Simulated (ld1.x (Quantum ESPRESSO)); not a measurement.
## Fr, TM: configuration errors across variants

* Element: francium (Fr)
* Generator: ld1.x (Quantum ESPRESSO) 7.5
* Type: norm-conserving Troullier–Martins (Kleinman–Bylander form)
* Functional: LDA (PZ)
* Relativity: scalar-relativistic
* Frozen core: [Rn]
* Valence charge: 1
* Reference configuration: 6d0 7s1 7p0
* Partial waves: 7s (bound): rc 3.35 bohr; 7p (bound, empty): rc 3.55 bohr; 6d (bound, empty): rc 4.20 bohr
* Local potential: the d channel
* Core correction: none

All-electron excitation energies from the reference (eV): (1) 6d0 7s0 7p1 1.731; (2) 6d1 7s0 7p0 1.992; (3) 6d0.5 7s0.5 7p0 1.001; (4) 6d0 7s1 7p0 spin -0.104.

Spin tests fill each open shell by Hund’s rule, majority spin first.

Tests that are not counted but printed errors over 1 eV. “core correction a·sin(br)/r model core inside 1.92 bohr”: 6d0 7s1 7p0 (spin-polarised) (solver errors, printed error -1.9 eV).

3 further variants failed, have other tests or too few solved ones, and are left out.

A true bound ghost makes a file unfit for plane-wave use even where its test errors are small: the radial tests pick states by their node count and pass the ghost by. Where a test does run into it, the solver fails or the error is huge.

Errors AE − PS in meV (a dash: test not solved or not reliable):

| change | (1) | (2) | (3) | (4) | bound ghosts |
| --- | --- | --- | --- | --- | --- |
| base | +206 | +37 | +8.7 | +56 | p, s |
| wave 6d (bound): rc 4.20 bohr becomes 6d (bound): rc 4.12 bohr | +209 | +37 | +8.7 | +56 | p, s |
| wave 7s (bound): rc 3.35 bohr becomes 7s (bound): rc 2.56 bohr | +452 | +193 | +45 | – | s, p |
| all radii scaled by about 1.39 (s 4.66, p 4.94, d 5.84 bohr) | +98 | +19 | +4.9 | +57 | none |
| core correction a·sin(br)/r model core inside 1.92 bohr | -8.9 | -1.3 | -0.9 | – | p, s |

**Question.** Give the same row for: wave 7p (bound): rc 3.55 bohr becomes 7p (bound): rc 3.30 bohr.

**Answer.** +261, +37, +8.7, +56; bound ghosts: p, s.

Run times: 6 timed runs behind this took 2.9 to 3.5 s of wall time each (median 3.1 s), on one thread (processor not recorded).
